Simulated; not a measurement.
Reaction (isomerisation): `CC(=N)SBO` → `C=C(N)SBO`

Isolated molecules relaxed with PBE0-D4/def2-TZVP; ΔE leaves out vibrations. CBS: MP2 limit from def2 TZ/QZ plus the TZ coupled-cluster correction, frozen cores. Functionals use def2-TZVPP. B3LYP here is the variant with VWN-RPA as its local correlation; programs differ in this. Each species was taken in one conformer, which may not be the lowest.

```json
{"level": "ωB97M-V", "ΔE (kcal/mol)": "0.8"}
{"level": "B2PLYP", "ΔE (kcal/mol)": "1.7"}
{"level": "r2SCAN", "ΔE (kcal/mol)": "1.8"}
{"level": "B3LYP", "ΔE (kcal/mol)": "1.8"}
{"level": "MP2/def2-TZVPP", "ΔE (kcal/mol)": "0.9"}
{"level": "SCS-MP2/def2-QZVPP", "ΔE (kcal/mol)": "1.8"}
{"level": "HF/CBS(def2)", "ΔE (kcal/mol)": "3.7"}
{"level": "MP2/CBS(def2)", "ΔE (kcal/mol)": "0.4"}
```

(1) What does CCSD(T)/CBS give? (Estimate.)

Largest T1 diagnostic among the species: 0.014.

Results:

(1) The program gave: +1.2 kcal/mol. The listed levels differ from it by -0.4, 0.5, 0.6, 0.6, -0.3, 0.6, 2.5, -0.8 kcal/mol.

In def2-TZVPP, CCSD(T) changes the Hartree–Fock value by −1.9 kcal/mol (the triples alone add −0.1 kcal/mol) and MP2 changes it by −2.7 kcal/mol. The D4 term adds −0.8 kcal/mol with B3LYP and −0.4 kcal/mol with PBE0; it sums over pairs of atoms, weighted by their polarisabilities, and B3LYP, whose exchange is more repulsive, gets the larger term.

CCSD(T)/CBS has its own doubt, a few kJ/mol and more with outer-core shells, so smaller differences from it don't rank the levels.

Wall-clock times of runs on species here (12 atoms): PBE0-D4/def2-TZVPP single point (2 runs), 3.8 to 3.9 s each; wB97M-V/def2-TZVPP single point (2 runs), 14 to 15 s each; MP2/def2-QZVPP single point (2 runs), 33 to 35 s each; PBE0-D4/def2-TZVP relaxation (2 runs), 38 to 43 s each; CCSD(T)/def2-TZVPP single point (2 runs), 5.2 min each. They ran on 4 threads of Arm Neoverse V1. The hosts were shared, and the program was a development build.
